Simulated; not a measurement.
Program: an electronic-structure code.

Input file:

```yaml
crystal:
  lattice:
    - [0.0, 5.43, 5.43]
    - [5.43, 0.0, 5.43]
    - [5.43, 5.43, 0.0]
  atoms:
    - { symbol: Si, position: [0.00371334, 0.00746739, -0.0157715] }
    - { symbol: Si, position: [0.12650023, 0.13049273, 0.11919329] }
    - { symbol: Si, position: [0.00486408, 0.00177564, 0.50231061] }
    - { symbol: Si, position: [0.12794993, 0.12169693, 0.62114809] }
    - { symbol: Si, position: [-0.00746591, 0.5029233, 0.00342656] }
    - { symbol: Si, position: [0.12615423, 0.62323851, 0.12318759] }
    - { symbol: Si, position: [0.00343828, 0.48457419, 0.50776745] }
    - { symbol: Si, position: [0.12649229, 0.61897417, 0.63105004] }
    - { symbol: Si, position: [0.50024024, -0.00238489, 0.00060897] }
    - { symbol: Si, position: [0.62277521, 0.13011418, 0.11927337] }
    - { symbol: Si, position: [0.4898955, 0.00190243, 0.50227302] }
    - { symbol: Si, position: [0.62241805, 0.12684933, 0.62715301] }
    - { symbol: Si, position: [0.50001231, 0.50272266, 0.00315986] }
    - { symbol: Si, position: [0.62200345, 0.62699642, 0.12748071] }
    - { symbol: Si, position: [0.5001955, 0.50028354, 0.49808205] }
    - { symbol: Si, position: [0.62248953, 0.61914228, 0.63059636] }
    - { symbol: Ti, position: [0.87636974, 0.87313308, 0.37309262] }
basis:
  ecutwfc: 420.0
kpoints:
  mp_grid: { grid: [2, 2, 2] }
hamiltonian:
  xc: pbe
  pseudopotentials: { kind: paw, paw: { folder: soft_1 } }
scf:
  occupations: { method: gaussian, width: 0.02 }
  lower_state_search: "off"
  max_iter: 88
neb:
  images: 7
  f_tol: 0.05
  initial_path: idpp
  max_iterations: 8
  final_atoms:
    - { symbol: Si, position: [0.00211959, 0.00331883, -0.00306205] }
    - { symbol: Si, position: [0.12395938, 0.12457573, 0.12442175] }
    - { symbol: Si, position: [0.00165765, 0.00217504, 0.49786714] }
    - { symbol: Si, position: [0.12410325, 0.12478946, 0.6264024] }
    - { symbol: Si, position: [0.00207867, 0.49839172, 0.00633703] }
    - { symbol: Si, position: [0.12459007, 0.63283416, 0.12162544] }
    - { symbol: Si, position: [0.00192004, 0.49862084, 0.49385534] }
    - { symbol: Si, position: [0.13442479, 0.61970964, 0.62336755] }
    - { symbol: Si, position: [0.497684, 0.0017664, 0.00595267] }
    - { symbol: Si, position: [0.63159289, 0.12511841, 0.12136364] }
    - { symbol: Si, position: [0.49774005, 0.00238328, 0.4937169] }
    - { symbol: Si, position: [0.61904908, 0.13444971, 0.62278231] }
    - { symbol: Si, position: [0.49828124, 0.4991684, 0.00181724] }
    - { symbol: Si, position: [0.62152529, 0.62112914, 0.14121918] }
    - { symbol: Si, position: [0.49626522, 0.4963103, 0.5043365] }
    - { symbol: Si, position: [0.62099456, 0.62181576, 0.61701692] }
    - { symbol: Ti, position: [0.74816469, 0.74807488, 0.75209636] }
  order_check: true
  optimiser: quickmin
```

Run as:

```bash
$ dft run input.yaml --threads 1 --pin off --max-ram 3072MiB --backend cpu --events-out ev --progress --plain --runs-dir out
```

Does this input run?

The input was rejected before any iteration.

```
Error: YAML parse error: error: line 59 column 14: unknown variant `quickmin`, expected one of quadratic_models, fire, lbfgs
  --> <input>:59:14
   |
57 |     - { symbol: Ti, position: [0.74816469, 0.74807488, 0.75209636] }
58 |   order_check: true
59 |   optimiser: quickmin
   |              ^ unknown variant `quickmin`, expected one of quadratic_models, fire, lbfgs
60 | checkpoint: { write: ck, compress: false, write_wavefunctions: false, write_ev…
```

Cost: the PBE path search behind this (17 atoms in its input) lasted 0.02 s of wall time on one thread of Arm Neoverse V2. The host was shared, so the time is rough. The program was a development build.
